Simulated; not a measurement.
Species: neutral einsteinium. Configuration: [Rn] 5f11 7s2. Method: scalar-relativistic Kohn-Sham, PBE, spin-polarised, spherical densities, finite nucleus; open shells are filled with parallel spins first (spin-orbit coupling, left out, can overturn this in heavy ions); Fermi nuclear charge, rms radius 5.85 fm (estimated from 0.836 A^(1/3) + 0.57 fm); hard spherical wall at 6 bohr; computed with a radial shooting solver on a logarithmic mesh with Libxc functionals.

Unscreened Slater integrals over Kohn-Sham orbitals (eV). They are taken over the spin-up orbitals. Empty in this configuration: 6d.

| integral | value |
|---|---|
| F0(7s,7s) | 7.5439 |
| F0(7s,5f) | 9.2999 |
| G3(7s,5f) | 0.55603 |
| F0(7s,6p) | 8.9935 |
| G1(7s,6p) | 1.0249 |
| F0(7s,6d) | 8.0012 |
| G2(7s,6d) | 3.6196 |
| F0(5f,5f) | 21.751 |
| F2(5f,5f) | 10.611 |
| F4(5f,5f) | 6.8800 |
| F6(5f,5f) | 5.0364 |
| F0(5f,6p) | 17.036 |
| F2(5f,6p) | 7.3589 |
| G2(5f,6p) | 4.8341 |
| G4(5f,6p) | 3.5343 |
| F0(5f,6d) | 10.986 |
| F2(5f,6d) | 3.0684 |
| F4(5f,6d) | 1.5313 |
| G1(5f,6d) | 1.7292 |
| G3(5f,6d) | 1.2367 |
| G5(5f,6d) | 0.91360 |
| F0(6p,6p) | 15.024 |
| F2(6p,6p) | 8.1520 |
| F0(6p,6d) | 10.529 |
| F2(6p,6d) | 4.5099 |
| G1(6p,6d) | 4.6160 |
| G3(6p,6d) | 2.8387 |
| F0(6d,6d) | 8.7694 |
| F2(6d,6d) | 4.6297 |
| F4(6d,6d) | 3.0439 |

Derived for the open shells (J is the average intra-shell exchange parameter used in DFT+U). 5f: F4/F2 = 0.648, F6/F2 = 0.475, J = (286 F2 + 195 F4 + 250 F6)/6435 = 0.8757 eV.

Time and hardware: the run behind this took 0.38 s (wall time) on one thread (processor not recorded).
